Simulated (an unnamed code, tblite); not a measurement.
Series CpTiX3: gap (eV) at several levels, gas phase, relaxed structures; the unnamed code, xTB through tblite. Names give formal oxidation states. The structures are stationary points that may keep the symmetry of their start.

```
                species    state           geometry  GFN1-xTB  GFN2-xTB  PBE-D4/def2-TZVP  r2SCAN-D4/def2-TZVP  PBE0-D4/def2-SVP  PBE0-D4/def2-TZVP
 TiCp(NH2)3 (C5H11N3Ti)  singlet  B3LYP-D4/def2-SVP      2.11      2.50              3.78                 4.11              5.97               5.97
TiCp(OEt)3 (C11H20O3Ti)  singlet    PBE-D4/def2-SVP      2.39      2.89              3.61                 3.93              5.76               5.82
```

Problem. Estimate the rows for TiCpF3 (C5H5F3Ti) (singlet, r2SCAN-D4/def2-SVP geometry).

Solution. 
```csv
species,state,geometry,GFN1-xTB,GFN2-xTB,PBE-D4/def2-TZVP,r2SCAN-D4/def2-TZVP,PBE0-D4/def2-SVP,PBE0-D4/def2-TZVP
TiCpF3 (C5H5F3Ti),singlet,r2SCAN-D4/def2-SVP,2.22,2.60,3.75,4.03,5.85,5.89
```

Over the 3 species that have every level, the mean is 2.24 at GFN1-xTB, 2.66 at GFN2-xTB, 3.71 at PBE-D4/def2-TZVP, 4.03 at r2SCAN-D4/def2-TZVP, 5.86 at PBE0-D4/def2-SVP, 5.89 at PBE0-D4/def2-TZVP. Orbital gaps grow with the share of exact exchange and aren't one observable across functionals.

Hardware: 53 timed runs behind this (inputs of 14 to 35 atoms), on 1 to 4 threads of various AMD EPYC and Arm Neoverse processors, plus one NVIDIA H100 GPU for 12 of the runs. The unnamed code was a development build.
